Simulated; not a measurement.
Results of a calculation; reference values are marked as such.
Problem. The francium ion Fr4+, 83 electrons, occupied as [Hg] 6p3. Level of theory: scalar-relativistic Kohn-Sham, BLYP, spin-polarised, spherical densities, point nucleus; open shells are filled with parallel spins first (spin-orbit coupling, left out, can overturn this in heavy ions) (a radial shooting solver on a logarithmic mesh with Libxc functionals). Some entries of the table are withheld. Estimate them.

| orbital | occ. | eigenvalue (hartree) | <1/r> (bohr^-1) |
|---|---|---|---|
| 1s up | 1 | -3728.967 | 111.6 |
| 1s down | 1 | -3728.964 | 111.6 |
| 2s up | 1 | -683.3896 | 26.25 |
| 2s down | 1 | -683.3879 | 26.25 |
| 2p up | 3 | -577.6396 | 22.50 |
| 2p down | 3 | -577.6368 | 22.50 |
| 3s up | 1 | -169.6879 | 9.709 |
| 3s down | 1 | -169.6856 | 9.709 |
| 3p up | 3 | -139.9008 | 8.639 |
| 3p down | 3 | -139.8983 | 8.639 |
| 3d up | 5 | -111.8927 | 8.065 |
| 3d down | 5 | -111.8903 | 8.065 |
| 4s up | 1 | -42.17363 | 4.212 |
| 4s down | 1 | -42.16980 | 4.212 |
| 4p up | 3 | -32.42896 | 3.747 |
| 4p down | 3 | -32.42494 | 3.747 |
| 4d up | 5 | -21.89578 | 3.380 |
| 4d down | 5 | -21.89133 | 3.381 |
| 4f up | 7 | -10.46100 | 3.019 |
| 4f down | 7 | -10.45618 | 3.020 |
| 5s up | 1 | -9.63257 | 1.844 |
| 5s down | 1 | -9.62215 | 1.844 |
| 5p up | 3 | -6.75068 | 1.591 |
| 5p down | 3 | -6.74019 | 1.592 |
| 5d up | 5 | -3.58517 | 1.277 |
| 5d down | 5 | -3.56645 | 1.283 |
| 6s up | 1 | -2.45097 | 0.7715 |
| 6s down | 1 | -2.37581 | 0.7788 |
| 6p up | 3 | -1.77036 | (1) |
| 6p down | 0 | -1.68853 | (2) |

Solution. 
(1) 6p up <1/r> (bohr^-1): 0.6373
(2) 6p down <1/r> (bohr^-1): 0.6346

Time and hardware: the calculation behind this took 0.35 s of wall time on one thread (processor not recorded).
